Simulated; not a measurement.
The numbers below are computed, except where a source is named.
Exchange energies: the exact (Fock) value of the Kohn-Sham orbitals and density-functional approximations, as 100 (|E| - |E exact|)/|E exact|, negative where the magnitude is too small. Species: Tc [Kr] 4d5 5s2; Li2+ 1s1; Yb [Xe] 4f14 6s2; No29+ [Xe] 4f14 5d5. Code: a radial shooting solver on a logarithmic mesh with Libxc functionals. Model: non-relativistic Kohn-Sham, exchange-only B88, spin-polarised, spherical densities, point nucleus. Every spin shell is full or empty, so the densities are truly spherical. Functionals are evaluated on that one density, not self-consistently.

functional             Tc       Li2+        Yb     No29+
exact (hartree)  -124.256  -0.932651  -275.747  -479.100
LDA                 -5.14     -14.17     -3.79     -3.66
PBEsol              -2.36      -6.23     -1.63     -1.76
revPBE              -0.24      -0.49     +0.03     -0.31
RPBE                -0.18      -0.27     +0.06     -0.28
PW91                +0.03      -1.66     +0.33     -0.03
WC                  -0.89      -3.93     -0.39     -0.66
AM05                -4.76     -10.95     -3.57     -3.45
B86b                +0.05      -1.01     +0.30     -0.08
EV93                -0.16      +3.87     -0.19     -0.55
TPSS                -0.19      +0.07     -0.12     -0.53
r2SCAN              -0.06      +0.07     +0.05     -0.27
Tao-Mo              -0.73      +0.10     -0.57     -0.89
TASK                -2.33      +0.07     -1.78     -1.69

Cost: 4 timed runs behind this took 0.05 to 0.29 s of wall time each, on one thread (processor not recorded).
